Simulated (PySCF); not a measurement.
**Radial density of Md⁹⁴⁺ (mendelevium, charge +94)**

UHF, [He] 2s2 2p3, high-spin 4S determinant. Computed with PySCF 2.14 in an uncontracted even-tempered set (17 s from 91 bohr⁻², ratio 2.2; 13 p from 120 bohr⁻², ratio 2.2; 5 d from 430 bohr⁻², ratio 2.4; 5 f from 650 bohr⁻², ratio 2.4; 4 g from 970 bohr⁻², ratio 2.4), with scalar relativity by spin-free X2C-1e.

| r (bohr) | 4πr²ρ (e/bohr) | 4πr²(ρα − ρβ) |
| --- | --- | --- |
| 0.0157 | 87.89 | 27.3779 |
| 0.0264 | 92.40 | 54.8658 |
| 0.0444 | 98.05 | 55.1376 |
| 0.0746 | 30.09 | 16.8438 |
| 0.126 | 1.085 | 0.6784 |
| 0.211 | 0.001342 | 0.0010 |

Densities and radii are taken from the X2C orbitals without a picture-change correction, which distorts them close to the nucleus.

Spin-orbit coupling, which splits the p, d and f shells strongly at this Z, is absent. Spin-orbit coupling is strong in this species (close to jj coupling), so the high-spin LS determinant is a model state, not a physical level.
